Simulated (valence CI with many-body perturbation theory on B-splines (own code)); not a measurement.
The numbers below are computed, except where a source is named.
Cm³¹⁺: magnetic and hyperfine properties of the levels

Level of theory: valence CI with perturbative core correlation (CI+MBPT): five valence electrons over a frozen Dirac-Fock core [Kr] 4d10 4f14, radial functions for each j: 9 s, 9 p, 8 d, 6 f, 3 g, 1 h, with the one-electron correlation potential Σ1, the two-electron term Σ2, the three-electron term Σ3, Breit, model QED; selected CI, second order for the rest (own B-spline code, finite nucleus).

The last digits are not significant, and no measured levels were compared; by estimate large intervals hold to a few tenths of a per cent, small ones and those within an open d or f shell to about a per cent. The list stops below the first excitations out of the core.

A/g_I is the dipole constant over the nuclear g factor μ/I (μ in nuclear magnetons, uniformly magnetised nucleus), B/Q the quadrupole constant per barn. Both hold the static response of the core; the bare values leave it out. Large factors of s and p1/2 electrons are usually good to 5 to 10 %; those of open d and f shells near neutrality can be off by tens of per cent, and small factors of p3/2, d and f electrons come from cancelling terms and can be off by a factor of two or in sign, in half-filled shells by more. B is blank for J = 1/2, where it vanishes, and for nearly pure S terms. Energies count from the lowest level.

Levels are named by their leading jj configuration (3d3/2^4 stands for four electrons in 3d with j = 3/2), which in mixed levels can hold well under half, so a name can repeat and another be missing.

```csv
Level,E (eV),g,A/g_I (MHz),A/g_I bare,B/Q (MHz/b),B/Q bare
(5s^2 5p1/2^2 5p3/2) J=3/2,0.00,1.353,35800,32700,79200,75200
(5s^2 5p1/2 5p3/2^2) J=3/2,88.04,1.461,-75100,-74300,8250,7880
(5s^2 5p1/2 5p3/2^2) J=5/2,91.58,1.197,149000,142000,13.1,41.0
(5s^2 5p1/2 5p3/2^2) J=1/2,96.16,0.662,597000,575000,,
(5s^2 5p1/2^2 5d3/2) J=3/2,116.70,0.789,17000,16200,13000,11600
(5s^2 5p1/2^2 5d5/2) J=5/2,137.20,1.213,15300,14500,5770,4330
(5s 5p1/2^2 5p3/2^2) J=5/2,163.76,1.467,358000,342000,24400,23300
(5s 5p1/2^2 5p3/2^2) J=1/2,173.27,2.074,1670000,1600000,,
(5s 5p1/2^2 5p3/2^2) J=3/2,174.23,1.183,-280000,-271000,-16000,-15400
(5s^2 5p3/2^3) J=3/2,184.90,1.313,37400,34400,-87800,-83400
```

Timing: the run behind this took 2.4 min (wall time) on one thread of Arm Neoverse V2. The host was shared with other jobs.
